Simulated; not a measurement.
def2 core potentials replace the inner electrons of Sn.

Species: drum (HSn)5(allylSn)O6(HCO2)6 (charge 0, multiplicity 1).

**Question.** Give a relaxed geometry from PBE-D3(BJ)/def2-SVP.

**Answer.** One answer among several that fit: the end point of this relaxation, one of several conformers.
Bonded distances (Å): Sn1–O2 2.140, Sn1–O6 2.138, Sn1–O7 2.135, Sn1–Sn8 3.269, Sn1–Sn12 3.267, Sn1–O13 2.231, Sn1–O34 2.229, Sn1–C42 2.182, O2–Sn3 2.128, O2–Sn8 2.140, Sn3–O4 2.128, Sn3–Sn8 3.270, Sn3–O9 2.140, Sn3–Sn10 3.273, Sn3–O18 2.220, Sn3–O21 2.217, Sn3–H37 1.716, O4–Sn5 2.129, O4–Sn10 2.143, Sn5–O6 2.127, Sn5–Sn10 3.273, Sn5–O11 2.141, Sn5–Sn12 3.270, Sn5–O26 2.219, Sn5–O29 2.222, Sn5–H38 1.714, O6–Sn12 2.141, O7–Sn8 2.132, O7–Sn12 2.132, Sn8–O9 2.128, Sn8–O14 2.215, Sn8–O17 2.213, Sn8–H39 1.718, O9–Sn10 2.129, Sn10–O11 2.129, Sn10–O22 2.212, Sn10–O25 2.211, Sn10–H40 1.718, O11–Sn12 2.128, Sn12–O30 2.212, Sn12–O33 2.215, Sn12–H41 1.718, O13–C15 1.266, O14–C15 1.266, C15–H16 1.121, O17–C19 1.266, O18–C19 1.265, C19–H20 1.120, O21–C23 1.265, O22–C23 1.266, C23–H24 1.120, O25–C27 1.266, O26–C27 1.265, C27–H28 1.120, O29–C31 1.265, O30–C31 1.267, C31–H32 1.120, O33–C35 1.266, O34–C35 1.266, C35–H36 1.121 (the first ones only). Angles (°): O2–Sn1–O6 104.7, O2–Sn1–O7 78.4, O2–Sn1–Sn8 40.2, O2–Sn1–Sn12 100.4, O2–Sn1–O13 86.0, O2–Sn1–O34 160.5, O2–Sn1–C42 100.6, O6–Sn1–O7 78.5, O6–Sn1–Sn8 100.4, O6–Sn1–Sn12 40.3, O6–Sn1–O13 160.6, O6–Sn1–O34 86.3, O6–Sn1–C42 99.9, O7–Sn1–Sn8 40.0, O7–Sn1–Sn12 40.0, O7–Sn1–O13 88.1, O7–Sn1–O34 88.2, O7–Sn1–C42 177.7, Sn8–Sn1–Sn12 73.2, Sn8–Sn1–O13 77.1, Sn8–Sn1–O34 122.7, Sn8–Sn1–C42 139.5, Sn12–Sn1–O13 122.6, Sn12–Sn1–O34 77.3, Sn12–Sn1–C42 138.8, O13–Sn1–O34 79.3, O13–Sn1–C42 93.8, O34–Sn1–C42 93.2, Sn1–O2–Sn3 132.1, Sn1–O2–Sn8 99.6, Sn3–O2–Sn8 100.0, O2–Sn3–O4 105.0, O2–Sn3–Sn8 40.1, O2–Sn3–O9 78.3, O2–Sn3–Sn10 100.4, O2–Sn3–O18 85.9, O2–Sn3–O21 159.7, O2–Sn3–H37 102.0, O4–Sn3–Sn8 100.3, O4–Sn3–O9 78.3, O4–Sn3–Sn10 40.1, O4–Sn3–O18 159.8, O4–Sn3–O21 86.1, O4–Sn3–H37 101.8, Sn8–Sn3–O9 39.9, Sn8–Sn3–Sn10 73.0, Sn8–Sn3–O18 76.9, Sn8–Sn3–O21 121.9, Sn8–Sn3–H37 140.4, O9–Sn3–Sn10 39.8, O9–Sn3–O18 87.6, O9–Sn3–O21 87.6, O9–Sn3–H37 179.7, Sn10–Sn3–O18 122.0, Sn10–Sn3–O21 76.9, Sn10–Sn3–H37 140.1, O18–Sn3–O21 78.9, O18–Sn3–H37 92.2, O21–Sn3–H37 92.1, Sn3–O4–Sn5 132.2 (the first ones only).
